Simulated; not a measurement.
Mo IV, configuration [Kr] 4d3 (the NIST ground configuration). Calculated with a radial shooting solver on a logarithmic mesh with Libxc functionals: Dirac Kohn-Sham, HCTH/407, spin-unpolarised, spherical densities, finite nucleus; open shells are shared between the two j in proportion to 2j + 1; Fermi nuclear charge, rms radius 4.4091 fm.

Normalised radial functions P(r) = r R(r) (large component), r in bohr:

```
   r/bohr * 4p1/2 (the largest magnitude, 1.04, reaches the edge; | marks zero)
 0.001198                             *
 0.001787                             *
 0.002666                             *
 0.003977                             *
 0.005981                             *
 0.008923                             |*
  0.01331                             |*
  0.01986                             |  *
  0.02963                             |   *
   0.0442                             |      *
  0.06593                             |        *
  0.09915                             |       *
   0.1479                             |*
   0.2207                    *        |
   0.3292               *             |
   0.4911                           * |
   0.7326                             |                  *
    1.093                             |                          *
    1.644                             |                *
    2.452                             |    *
    3.658                             |*
    5.457                             *
```

4p1/2: eigenvalue -72.444 eV, 2 radial nodes at r = 0.157, 0.514 bohr, <r> = 1.19 bohr, 90 % of the charge inside 1.75 bohr.

Timing: the calculation behind this took 0.12 s of wall time on one thread (processor not recorded).
